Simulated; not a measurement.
Relaxation of fac-W(N2)3(CO)3 (WC3N6O3) with RKS PBE-D4/def2-SVP.

```sh
$ dft run in.yaml --threads 2 --pin off --events-out ev --progress --plain --max-ram 32768MiB --backend cuda --devices 0, --max-vram 18GiB
```

```yaml
crystal:
  periodic: [false, false, false]
  atoms:
    - {symbol: W, position_ang: [0.005800, 0.007510, 0.006200]}
    - {symbol: N, position_ang: [0.016000, 0.019330, 1.939680]}
    - {symbol: N, position_ang: [0.032160, 0.033460, 3.049220]}
    - {symbol: C, position_ang: [0.020530, 0.015670, -2.006260]}
    - {symbol: O, position_ang: [0.013360, 0.001290, -3.144170]}
    - {symbol: N, position_ang: [1.938860, 0.036600, 0.033920]}
    - {symbol: N, position_ang: [3.048010, 0.062810, 0.058550]}
    - {symbol: C, position_ang: [-2.006610, -0.000230, 0.002680]}
    - {symbol: O, position_ang: [-3.144240, -0.019380, -0.017400]}
    - {symbol: N, position_ang: [0.011420, 1.940760, 0.028350]}
    - {symbol: N, position_ang: [0.022990, 3.050220, 0.049310]}
    - {symbol: C, position_ang: [0.024030, -2.005070, 0.007840]}
    - {symbol: O, position_ang: [0.017700, -3.142950, -0.007930]}
basis:
  gaussian: {orbitals: def2-SVP}
hamiltonian: {xc: pbe, dispersion: d4}
scf: {lower_state_search: "off"}
output: {orbitals: {seedname: orbitals}}
relax: {f_tol: 0.03, max_steps: 70}
```

It took 12 s on 2 threads of AMD EPYC 7R13 on a shared host and a share (18 GiB) of an NVIDIA H100 80GB HBM3, peak host memory 0.86 GiB.

Positions (Å) and forces (eV/Å) at steps 1, 2, 3, 4, 5 of 5:

```xyz
13
step=1 energy=-19989.7283 eV
W     0.006    0.008    0.006   -2.237   -2.285   -2.264
N     0.016    0.019    1.940   -0.057   -0.049    0.276
N     0.032    0.033    3.049    0.062    0.060    3.369
C     0.021    0.016   -2.006   -0.098   -0.094    1.381
O     0.013    0.001   -3.144    0.020    0.008   -2.631
N     1.939    0.037    0.034    0.277   -0.045   -0.060
N     3.048    0.063    0.059    3.370    0.092    0.092
C    -2.007    0.000    0.003    1.386   -0.076   -0.092
O    -3.144   -0.019   -0.017   -2.638   -0.011   -0.004
N     0.011    1.941    0.028   -0.057    0.274   -0.055
N     0.023    3.050    0.049    0.052    3.374    0.081
C     0.024   -2.005    0.008   -0.104    1.383   -0.095
O     0.018   -3.143   -0.008    0.024   -2.632    0.003
13
step=2 energy=-19990.7187 eV
W    -0.001    0.000    0.000   -1.134   -1.147   -1.158
N     0.015    0.018    2.066    0.038    0.035    1.217
N     0.036    0.039    3.201   -0.027   -0.023   -0.744
C    -0.007   -0.014   -2.074    0.039    0.038    0.641
O    -0.017   -0.030   -3.233   -0.013   -0.011   -0.053
N     2.064    0.037    0.033    1.217    0.047    0.049
N     3.199    0.070    0.063   -0.743   -0.032   -0.032
C    -2.074   -0.029   -0.027    0.640    0.043    0.046
O    -3.234   -0.051   -0.049   -0.053   -0.013   -0.013
N     0.010    2.065    0.028    0.033    1.219    0.044
N     0.027    3.201    0.054   -0.022   -0.745   -0.029
C    -0.005   -2.074   -0.022    0.038    0.642    0.046
O    -0.013   -3.233   -0.040   -0.013   -0.055   -0.014
13
step=3 energy=-19990.7891 eV
W    -0.013   -0.013   -0.013   -0.502   -0.514   -0.507
N     0.006    0.010    2.080    0.007    0.007    0.562
N     0.026    0.031    3.211   -0.010   -0.009   -0.332
C    -0.008   -0.014   -2.063   -0.041   -0.040    0.447
O    -0.016   -0.027   -3.224    0.011    0.012   -0.108
N     2.079    0.029    0.025    0.562    0.013    0.010
N     3.210    0.060    0.054   -0.332   -0.013   -0.012
C    -2.063   -0.030   -0.028    0.447   -0.034   -0.039
O    -3.223   -0.050   -0.047   -0.109    0.009    0.011
N     0.002    2.080    0.020    0.004    0.563    0.008
N     0.018    3.211    0.046   -0.008   -0.332   -0.010
C    -0.005   -2.063   -0.022   -0.041    0.447   -0.040
O    -0.012   -3.223   -0.038    0.011   -0.109    0.011
13
step=4 energy=-19990.8173 eV
W    -0.018   -0.018   -0.018    0.010    0.011    0.010
N    -0.001    0.004    2.105    0.008    0.008    0.028
N     0.010    0.017    3.233   -0.004   -0.004   -0.008
C    -0.018   -0.024   -2.040   -0.022   -0.023   -0.124
O    -0.028   -0.037   -3.204    0.005    0.006    0.120
N     2.105    0.022    0.018    0.028    0.008    0.009
N     3.232    0.045    0.039   -0.008   -0.004   -0.004
C    -2.040   -0.040   -0.037   -0.124   -0.024   -0.023
O    -3.203   -0.062   -0.058    0.120    0.007    0.006
N    -0.005    2.105    0.013    0.008    0.028    0.008
N     0.004    3.232    0.031   -0.004   -0.008   -0.004
C    -0.015   -2.040   -0.032   -0.022   -0.124   -0.023
O    -0.023   -3.204   -0.050    0.005    0.120    0.006
13
step=5 energy=-19990.8178 eV
W    -0.016   -0.016   -0.016   -0.016   -0.017   -0.015
N     0.002    0.007    2.109    0.005    0.005   -0.013
N     0.011    0.018    3.236   -0.003   -0.003    0.013
C    -0.023   -0.028   -2.038    0.011    0.011    0.017
O    -0.034   -0.043   -3.201   -0.005   -0.005   -0.016
N     2.109    0.025    0.021   -0.014    0.005    0.005
N     3.235    0.046    0.040    0.013   -0.003   -0.003
C    -2.038   -0.045   -0.042    0.017    0.011    0.011
O    -3.200   -0.069   -0.064   -0.016   -0.005   -0.005
N    -0.002    2.109    0.016    0.005   -0.014    0.005
N     0.005    3.236    0.032   -0.003    0.013   -0.003
C    -0.019   -2.038   -0.037    0.011    0.017    0.011
O    -0.029   -3.201   -0.056   -0.005   -0.016   -0.005
```

In the def2 sets W takes a core potential; there is no spin–orbit coupling.
